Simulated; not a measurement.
Reactions of `C[SiH](C)[SiH2]F`.

Computed with an electronic-structure code on PBE0-D4/def2-TZVP structures; ΔE is electronic, products minus reactants. CBS: MP2 limit from def2 TZ/QZ plus the TZ coupled-cluster correction, frozen cores. This one scheme is used for every species. DFT in def2-TZVPP. One conformer a species, not always the lowest.

```json
{"reaction": "`C[SiH](C)[SiH2]F` + `NCF` → `FCN[SiH2]F` + `C[SiH2]C`", "CCSD(T)/CBS(def2) (kJ/mol)": "-75"}
{"reaction": "`C[SiH](C)[SiH2]F` → `CC[SiH](F)[SiH3]`", "CCSD(T)/CBS(def2) (kJ/mol)": "41"}
{"reaction": "`C[SiH](C)[SiH2]F` → `CC(F)[SiH2][SiH3]`", "CCSD(T)/CBS(def2) (kJ/mol)": "264"}
{"reaction": "`C[SiH](C)[SiH2]F` + `O[SiH](O)O` → `O[SiH](O)O[SiH2]F` + `C[SiH2]C`", "CCSD(T)/CBS(def2) (kJ/mol)": "?"}
{"reaction": "`C[SiH](C)[SiH2]F` + H₂ → `C[SiH2]C` + `F[SiH3]`", "CCSD(T)/CBS(def2) (kJ/mol)": "-28"}
{"reaction": "`C[SiH](C)[SiH2]F` + `O[SiH2]S[SiH2]Cl` → `C[SiH](C)S[SiH2]Cl` + `O[SiH2][SiH2]F`", "CCSD(T)/CBS(def2) (kJ/mol)": "7"}
{"reaction": "`C[SiH](C)[SiH2]F` → `C[SiH2]C` + `F[SiH]`", "CCSD(T)/CBS(def2) (kJ/mol)": "?"}
{"reaction": "`C[SiH](C)[SiH2]F` + H–F → `C[SiH](F)[SiH2]F` + CH₄", "CCSD(T)/CBS(def2) (kJ/mol)": "?"}
{"reaction": "`C[SiH](C)[SiH2]F` → `C[SiH]([SiH3])CF`", "CCSD(T)/CBS(def2) (kJ/mol)": "235"}
{"reaction": "`C[SiH](C)[SiH2]F` + `C=[C](C)[AlH2]` → `C=[C](C)[AlH][CH3]` + `C[SiH2][SiH2]F`", "CCSD(T)/CBS(def2) (kJ/mol)": "-4"}
```

Task: Fill in the missing values. (Best estimate.)

Result: the program gave: `C[SiH](C)[SiH2]F` + `O[SiH](O)O` → `O[SiH](O)O[SiH2]F` + `C[SiH2]C`: -139.8 kJ/mol; `C[SiH](C)[SiH2]F` → `C[SiH2]C` + `F[SiH]`: +192.9 kJ/mol; `C[SiH](C)[SiH2]F` + H–F → `C[SiH](F)[SiH2]F` + CH₄: -132.3 kJ/mol.

Largest T1 diagnostic: 0.015, for `F[SiH]`.

Wall-clock times of runs on species here (2 to 15 atoms): PBE0-D4/def2-TZVPP single point (21 runs), 0.05 to 12 s each on 2 to 4 threads, plus one NVIDIA H100 GPU for one of the runs; PBE0-D4/def2-TZVP vibrational analysis (14 runs), 0.15 s to 6.3 min each on 2 to 4 threads. They ran on various AMD EPYC, Arm Neoverse and Intel Xeon processors (where recorded). Some hosts and some GPUs were shared with other jobs. The program was a development build.
